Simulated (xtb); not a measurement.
A geometry relaxed with GFN2-xTB run with xtb 6.7.1, charge -1, multiplicity 3:

```xyz
3

B     -0.1552     0.5244     0.0000
F      1.2547    -0.2221     0.0000
H     -1.0995    -0.3023     0.0000
```

Write the SMILES and the bond lengths and angles.

`[BH-]F`
Bonded distances (Å): B1–F2 1.595, B1–H3 1.255. Angles (°): F2–B1–H3 110.9.
